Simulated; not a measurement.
Input (CCSD(T)/def2-TZVPPD): A basis named .json is the Basis Set Exchange file of that set.

Input:
```yaml
crystal:
  periodic: [false, false, false]
  atoms:
    - {symbol: K, position_ang: [-0.00000000, -0.00000000, -0.74845923]}
    - {symbol: O, position_ang: [0.00000000, 0.00000000, 1.47370794]}
    - {symbol: H, position_ang: [0.00000000, 0.00000000, 2.43106183]}
basis:
  gaussian:
    orbitals: def2-TZVPPD.json
magnetization: {spin_polarized: true, initial_magnetization: 2}
correlation: {method: ccsd_t, electrons: outside_noble_gas}
```

End of the output:

```
reference -18355.72275029 eV, -674.5603691176 hartree; 5, 3 occupied and 78, 80 virtual orbitals, 676 factors
second order -5.42758114 eV of doubles, -0.00000000 eV of singles
coupled cluster: 0.35 GiB planned
cycle   1  -5.79741031 eV  change   -5.8e-1 eV  update   2.0e-2
cycle   2  -5.81488009 eV  change   -1.7e-2 eV  update   8.6e-3
cycle   3  -5.81681890 eV  change   -1.9e-3 eV  update   5.9e-3
cycle   4  -5.81781554 eV  change   -1.0e-3 eV  update   3.6e-3
cycle   5  -5.81853213 eV  change   -7.2e-4 eV  update   1.5e-3
cycle   6  -5.81860171 eV  change   -7.0e-5 eV  update   4.1e-4
cycle   7  -5.81860393 eV  change   -2.2e-6 eV  update   1.1e-4
cycle   8  -5.81859747 eV  change    6.5e-6 eV  update   4.6e-5
cycle   9  -5.81859195 eV  change    5.5e-6 eV  update   1.9e-5
cycle  10  -5.81858985 eV  change    2.1e-6 eV  update   9.0e-6
perturbative correction -0.14634853 eV, -0.0053782091 hartree
Total energy: -18361.68768867 eV, -674.7795765598 hartree
```
